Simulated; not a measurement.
Question: These are the eigenvalues of the occupied orbitals of an atom or ion with whole-number occupations (hartree). Calculated with a radial shooting solver on a logarithmic mesh with Libxc functionals: scalar-relativistic Kohn-Sham, LDA (Slater exchange, VWN5 correlation), spin-polarised, spherical densities, finite nucleus; Fermi nuclear charge, rms radius of each element as measured or else 0.836 A^(1/3) + 0.57 fm.

orbital  eigenvalue
1s        -3670.257
2s        -852.6355
2p        -763.9011
3s        -349.7420

Which element is it, and in what charge state? The configuration may be excited. Open shells, if any, are filled with parallel spins first.

Answer: Z = 84, polonium, charge +72: Po72+ in [Ne] 3s2. The list shows which subshells hold electrons but not how many an open one holds; the 1s level, -3670.3 hartree, gives Z - s = 85.7 by -(Z - s)^2/2, which with screening and relativity narrows Z to a few neighbours, and the depths of the outer levels then fix element, charge and occupations together.

Time and hardware: the calculation behind this took 0.09 s on one thread (processor not recorded).
